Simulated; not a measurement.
Problem. Isoelectronic series with 91 electrons, all held in the configuration [Rn] 5f2 6d1 7s2, which need not be the ground one along the series. All-electron calculation, scalar-relativistic Kohn-Sham, PBE, spin-polarised, spherical densities, finite nucleus; open shells are filled with parallel spins first (spin-orbit coupling, left out, can overturn this in heavy ions); Fermi nuclear charge, rms radius of each element as measured or else 0.836 A^(1/3) + 0.57 fm. Program: a radial shooting solver on a logarithmic mesh with Libxc functionals. Total energies (hartree) and orbital eigenvalues (eV) (* marks an orbital that is empty in some or all of the ions):

ion,E (hartree),5f down*,6d down*,6d up,5f up,7s down
Pa,-27190.6171,-1.6231,-1.8828,-2.6886,-2.8060,-3.8023
Es8+,-33772.7494,-149.8365,-100.4173,-101.8130,-151.8325,-85.2270
Mc24+,-50166.1839,-706.9295,-484.9330,-487.0922,-709.9270,-412.6237

Estimate the row of Bh16+.

Solution. E (hartree) -41375.9520; 5f down* -389.7994; 6d down* -264.7472; 6d up -266.5361; 5f up -392.3191; 7s down -222.6956.

Run times: 4 timed runs behind this needed 0.36 to 0.39 s of wall time each, on one thread (processor not recorded).
